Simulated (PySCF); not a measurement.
Input for PySCF:
```python
from pyscf import gto, scf, dft

mol = gto.M(
    atom='''
C     1.14929940    0.81102915    1.93871989
C     1.23591749    0.89970530    0.62507657
C     1.14931979   -0.25929408   -0.31494378
C     0.03899498   -0.06653813   -1.35375854
C    -1.35166405    0.07443137   -0.73412769
C    -1.83910298   -1.20211654   -0.05933495
H     1.21977277    1.67480588    2.57811485
H     1.00894583   -0.13586122    2.43489031
H     1.37584394    1.86447374    0.15296862
H     2.10230199   -0.35355000   -0.84540726
H     0.98686603   -1.18135686    0.24403825
H     0.25597623    0.83270686   -1.93597373
H     0.04295315   -0.91595126   -2.04098536
H    -2.05620919    0.34813103   -1.52353944
H    -1.33735879    0.88643569   -0.00388049
H    -1.22303767   -1.44618835    0.80173294
H    -2.86387100   -1.07903959    0.28386523
H    -1.80877121   -2.03790850   -0.75561281
''',
    basis='pcseg-0',
    verbose=4,
    max_memory=1800,
)

mf = dft.RKS(mol)
mf.xc = 'b3lyp'
mf = mf.density_fit(auxbasis='def2-universal-jkfit')
mf.kernel()
```

Give the HOMO energy at the level PySCF with DF-B3LYP/pcseg-0.

-7.18 eV

What nuclear repulsion energy does DF-B3LYP/pcseg-0 give?

239.0944 Eh

What number of basis functions does DF-B3LYP/pcseg-0 give?

78

Predict the Mulliken (on the basis functions themselves) charges in atom order from DF-B3LYP/pcseg-0.

C1 -0.35, C2 -0.20, C3 -0.44, C4 -0.40, C5 -0.44, C6 -0.54, H7 0.18, H8 0.18, H9 0.19, H10 0.22, H11 0.21, H12 0.20, H13 0.20, H14 0.20, H15 0.21, H16 0.19, H17 0.20, H18 0.19
